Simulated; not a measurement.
Start from `C=C(O)B[SiH3]` and change one atom or group to get `C#CC(=C)O`.

PBE0-D4/def2-TZVP geometries, multiplicity 1. Each molecule was computed in one conformer, which needn't be the lowest.

| property | `C=C(O)B[SiH3]` |
| --- | --- |
| HOMO energy (B3LYP/def2-TZVPP) / eV | -7.04 |
| HOMO energy (PBE0/def2-TZVPP) / eV | -7.26 |
| size of the dipole moment (PBE/def2-TZVPP) / D | 0.34 |
| HOMO–LUMO gap (B3LYP/def2-TZVPP) / eV | 4.27 |
| HOMO energy (PBE/def2-TZVPP) / eV | -6.14 |
| size of the dipole moment (B3LYP/def2-TZVPP) / D | 0.49 |

(1) What does the change do to each property? (An estimate is asked.)

Results:

(1) The program gave:
```tsv
property	`C#CC(=C)O`	shift
HOMO energy (B3LYP/def2-TZVPP) / eV	-6.56	0.48
HOMO energy (PBE0/def2-TZVPP) / eV	-6.77	0.49
size of the dipole moment (PBE/def2-TZVPP) / D	1.51	1.17
HOMO–LUMO gap (B3LYP/def2-TZVPP) / eV	5.60	1.33
HOMO energy (PBE/def2-TZVPP) / eV	-5.64	0.50
size of the dipole moment (B3LYP/def2-TZVPP) / D	1.58	1.09
```

With PBE0 the HOMO rises by 0.49 eV and the LUMO rises by 1.87 eV, so the gap widens by about 1.38 eV. PBE moves the HOMO by 0.50 eV and ωB97M-V by 0.53 eV. Dipoles are sizes alone; their direction can turn.

B3LYP here is the variant with VWN-RPA as its local correlation; programs differ in this.

Positive LUMOs are unbound, so they and the gaps depend on the basis.

Wall-clock times of runs on species here (9 to 12 atoms): PBE0-D4/def2-TZVPP single point (2 runs), 1.1 to 2.8 s each; B97M-V/def2-TZVPP single point, 3 s; wB97M-V/def2-TZVPP single point (2 runs), 3.8 to 11 s each; PBE0-D4/def2-TZVP relaxation (2 runs), 12 to 91 s each; PBE0-D4/def2-TZVP vibrational analysis, 60 s. They ran on 4 threads of Arm Neoverse V1 or Intel Xeon Platinum 8488C. The hosts were shared, and the program was a development build.
